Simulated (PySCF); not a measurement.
One of the candidates below gave these computed data.

All candidates are C4H11As.

* Couplings: largest of the computed one-bond spin–spin couplings (means over like bonds): 13C–1H +140.3 (×3), 13C–1H +138.0 (×2), 13C–1H +131.8 (×3), 13C–1H +131.4 (×2), 13C–13C +37.2, 13C–13C +36.9 Hz [B3LYP/pcJ-1 (pcSseg-1 on As), spin–dipole term left out]
* 1H NMR: chemical shifts (computed TMS as zero) by class: 3.26 (1 H), 1.55 (2 H), 1.27 (2 H), 0.91 (3 H), 0.81 (3 H) ppm [GIAO HF/pcSseg-2]
* XPS: C1s 290.2, C1s 290.3, C1s 290.5, C1s 290.5 eV [ΔSCF SCAN, pcX-2 on the ionised atom, pcseg-1 elsewhere, spin-free X2C]
* NMR, other nuclei: isotropic shieldings of nuclei other than C and H, by class: 1654 (1 As) ppm [GIAO HF/pcSseg-2]
* 13C NMR: chemical shifts (computed TMS as zero) by class: 25.1 (1 C), 23.0 (1 C), 16.6 (1 C), 4.7 (1 C) ppm [GIAO HF/pcSseg-2]
* Rotational structure: rotational constants A, B, C: 7.111, 1.605, 1.452 GHz [PBE0-D3(BJ)/def2-SVP]
* Dipole: 1.21 D [HF/pcSseg-2]

Gas-phase values; electronic properties from PySCF, density fitting. Levels stand in brackets. The structure is a single PBE0-D3(BJ)/def2-SVP conformer in the gas phase; no vibrational or solvent corrections. Relativistic effects, spin–orbit coupling among them, are left out (core-ionisation runs apart) although an element past zinc is present. Each NMR value is the plain mean over a class of atoms that symmetry, rotation or inversion makes alike.

Question: Which candidate is it?
A. `CC[As](C)C`
B. `CCC[AsH]C`
C. `CC(C)(C)[AsH2]`

Answer: B. It is `CCC[AsH]C`. Numbering: `[CH3:1][CH2:2][CH2:3][AsH:4][CH3:5]`. 4 carbons fall into 4 classes; from least to most shielded: chain CH2 carbon [C3] (25.1 ppm), chain CH2 carbon [C2] (23.0 ppm), methyl carbon [C1] (16.6 ppm), methyl carbon [C5] (4.7 ppm). Hydrogen classes from least to most shielded: 1 H on an arsenic bonded to 2 C and H, As4 (3.26 ppm), 2 H on a chain CH2 carbon, C2 (1.55 ppm), 2 H on a chain CH2 carbon, C3 (1.27 ppm, a mean of values up to 0.6 ppm apart in this geometry), 3 H on a methyl carbon, C1 (0.91 ppm), 3 H on a methyl carbon, C5 (0.81 ppm). The other shieldings belong to: 1654 ppm, arsenic bonded to 2 C and H [As4]. The couplings run between: +140.3 Hz, methyl carbon [C5] and its hydrogen (with 2 like pairs); +138.0 Hz, chain CH2 carbon [C3] and its hydrogen (with 1 like pair); +131.8 Hz, methyl carbon [C1] and its hydrogen (with 2 like pairs); +131.4 Hz, chain CH2 carbon [C2] and its hydrogen (with 1 like pair); +37.2 Hz, methyl carbon [C1] and chain CH2 carbon [C2]; +36.9 Hz, chain CH2 carbon [C2] and chain CH2 carbon [C3]. The core levels belong to: C1s 290.2 eV, chain CH2 carbon [C3]; C1s 290.3 eV, methyl carbon [C5]; C1s 290.5 eV, methyl carbon [C1]; C1s 290.5 eV, chain CH2 carbon [C2]. No core level of As was computed. The optimised geometry has point group C1 and is an asymmetric top. NMR values of atoms bound to As lack the spin–orbit term that these neighbours bring.

The others, at the same levels:
- `CC[As](C)C` fails: its computed core binding energies are C1s 290.1 (×2), C1s 290.1, C1s 290.5 eV, rotational constant A is 4.566 GHz (against 7.111 GHz) and smallest rotational constant is 1.941 GHz (against 1.452 GHz).
- `CC(C)(C)[AsH2]` fails: its computed core binding energies are C1s 290.5 (×3), C1s 290.5 eV, rotational constant A is 4.386 GHz (against 7.111 GHz) and smallest rotational constant is 1.971 GHz (against 1.452 GHz).

Each candidate is one conformer, not necessarily the lowest. The conformers computed, where there is a choice (atom-mapped SMILES and torsion angles):
- `[CH3:1][CH2:2][CH2:3][AsH:4][CH3:5]`: C1–C2–C3–As4 64°, C2–C3–As4–C5 179°
- `[CH3:1][C:2]([CH3:3])([CH3:4])[AsH2:5]`: H–As5–C2–C1 -44°, H–As5–C2–C1 49°

Time and hardware: 8 timed runs behind this (inputs of 16 atoms) needed 22 s to 1.8 min of wall time each (median 35 s), on one thread of Arm Neoverse V1 (where recorded). Among them: HF/pcSseg-2 NMR shielding, 32 s; PBE0-D3(BJ)/def2-SVP geometry optimisation (3 runs), 38 s to 1.8 min each. This isn't a like-for-like benchmark. Some hosts were shared with other jobs, which can slow a run.
